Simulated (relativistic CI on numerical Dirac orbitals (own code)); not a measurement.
**Lv44+: q coefficients and field-shift factors**

Computed by Dirac-Coulomb-Breit CI, KLI orbitals optimised for each configuration, derivatives by finite differences, unscaled Slater integrals, QED left out (own radial code, finite nucleus).

Configurations in the expansion (outside the closed core [Kr] 4d10 4f14 5s2): 5p6 5d4, 5p6 5d3 5f, 5p5 5d5, 5p6 5d2 5f2, 5p6 5d2 6s2. Levels of other configurations are missing.

With x = (α/α₀)² − 1 an excitation energy changes as ω = ω₀ + qx; K = 2q/ω₀ is the relative enhancement. Terms are leading LS components, so labels can repeat. The field-shift factor is F = δν/δ⟨r²⟩ for the transition from the lowest level.

Lowest level 5p6 5d4 3P_0.

| Level | ω₀ (cm⁻¹) | q (cm⁻¹) | K | F (GHz/fm²) |
| --- | --- | --- | --- | --- |
| 5p6 5d4 5D_1 | 372232 | 407500 | 2.19 | 216 |
| 5p6 5d4 3F_4 | 412651 | 406200 | 1.97 | 220 |
| 5p6 5d4 5D_2 | 421053 | 410500 | 1.95 | 223 |
| 5p6 5d4 3F_3 | 430112 | 409200 | 1.9 | 224 |
| 5p6 5d4 5D_2 | 769228 | 811400 | 2.11 | 433 |
| 5p6 5d4 5D_0 | 770260 | 814600 | 2.12 | 435 |
| 5p6 5d4 3H_4 | 783794 | 814800 | 2.08 | 436 |
| 5p6 5d4 5D_3 | 787136 | 815600 | 2.07 | 437 |
| 5p6 5d4 3H_5 | 801901 | 812800 | 2.03 | 437 |
| 5p6 5d4 3D_1 | 813210 | 816500 | 2.01 | 441 |
| 5p6 5d4 1I_6 | 814246 | 812500 | 2 | 439 |
| 5p6 5d4 3F_3 | 821455 | 811900 | 1.98 | 440 |
| 5p6 5d4 3G_4 | 828113 | 814300 | 1.97 | 442 |

At this charge energies of transitions that change n are usually good to better than 1 %, and those within a shell (Δn = 0) to a few per cent.
